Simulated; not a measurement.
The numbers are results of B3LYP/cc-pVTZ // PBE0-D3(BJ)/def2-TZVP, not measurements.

Input:
```yaml
crystal:
  periodic: [false, false, false]
  atoms:
    - { symbol: O, position_ang: [2.775266, -0.100844, 0.607543] }
    - { symbol: C, position_ang: [1.782334, -0.111794, -0.107896] }
    - { symbol: C, position_ang: [0.457226, 0.00202, 0.36958] }
    - { symbol: Si, position_ang: [-1.361786, 0.088645, 0.245234] }
    - { symbol: H, position_ang: [1.888294, -0.215275, -1.208369] }
    - { symbol: H, position_ang: [-1.810401, 1.384686, 0.811792] }
    - { symbol: H, position_ang: [-1.939983, -1.034316, 1.024102] }
    - { symbol: H, position_ang: [-1.79095, -0.013122, -1.176201] }
basis:
  gaussian: { orbitals: cc-pVTZ }
hamiltonian:
  xc: b3lyp
magnetization:
  spin_polarized: true
  initial_magnetization: 2
```

Output:

```
WARN dft: RAYON_NUM_THREADS=2 ignored (pool sized by the plan → 2); use --threads N
Functional definition: B3LYP
1019 factors; their error is unknown
mean field evaluation 1: about -12058.0554 eV, gradient 3.3e1 eV
mean field evaluation 2: about -12034.0221 eV, gradient 7.6e1 eV
mean field evaluation 4: about -12062.2632 eV, gradient 4.2e0 eV
mean field evaluation 8: about -12062.3999 eV, gradient 1.4e-1 eV
mean field evaluation 16: about -12062.4157 eV, gradient 2.0e-3 eV
mean field -12062.41574638 eV, -443.2856024805 hartree, gradient 1.8e-5 eV, S^2 2.022305; 2 other end points of the search recorded, 0 dependent functions left out
reference -12062.41600109 eV, -443.2856118408 hartree; 20, 18 occupied and 160, 162 virtual orbitals, 1019 factors
Total energy: -12062.41600109 eV, -443.2856118408 hartree
```
